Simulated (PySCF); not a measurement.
Precursor series Mo NH2-CH3. All species are isolated molecules in the gas phase. One relaxed conformer stands for each flexible species; it need not be the lowest.

Method: TPSSh-D3(BJ)/def2-TZVP // BP86-D3(BJ)/def2-SVP run with PySCF 2.14.0. All candidates: neutral, multiplicity 1. 

| Item | Value |
|---|---|
| LUMO | -2.36 eV |
| HOMO–LUMO gap | 3.24 eV |
| HOMO | -5.60 eV |

Say which member has these values.
(A) [Mo(CH3)6]
(B) [Mo(NH2)2(CH3)4]
(C) [Mo(NH2)4(CH3)2]
(D) [Mo(NH2)5(CH3)]

C, [Mo(NH2)4(CH3)2]. The others give [Mo(NH2)2(CH3)4]: -2.95 eV, 3.11 eV, -6.05 eV; [Mo(NH2)5(CH3)]: -2.12 eV, 3.34 eV, -5.46 eV; [Mo(CH3)6]: -2.60 eV, 3.76 eV, -6.35 eV
